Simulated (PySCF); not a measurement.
CClF (SMILES F[C]Cl), singlet, geometry from GFN2-xTB; HF/def2-SV(P) in PySCF.

This input is right and runs as meant.

PySCF was given this input:
```python
from pyscf import gto, scf

mol = gto.Mole()
mol.atom = '''
    F    -1.46348443   -0.30712072    0.00275987
    C    -0.53985773    0.63598266    0.02854521
    Cl    0.96532390   -0.06187114   -0.01153588
'''
mol.basis = 'def2-sv(p)'
mol.verbose = 3
mol.build()

mf = scf.RHF(mol)
mf.kernel()
```

It converges to -596.43757 Eh.

Edit:
```diff
 mf = scf.RHF(mol)
+mf.max_cycles = 200
+mf.conv_tol = 1e-2
 mf.kernel()
```

Task: Predict the outcome of the edited job.

Result: mf.max_cycles is no attribute (max_cycle is), and conv_tol is loose. The run ends without an error, but with the wrong result: -596.43745 Eh against -596.43757 Eh for the correct input (0.074 kcal/mol).

Edit:
```diff
 mol.atom = '''
+F    -1.46348443   -0.30712072    0.00275987
```

Task: What happens when this is run?

Result: The line of atom 1 was pasted twice. The run stops with an error: `RuntimeError: Electron number 41 and spin 0 are not consistent`.
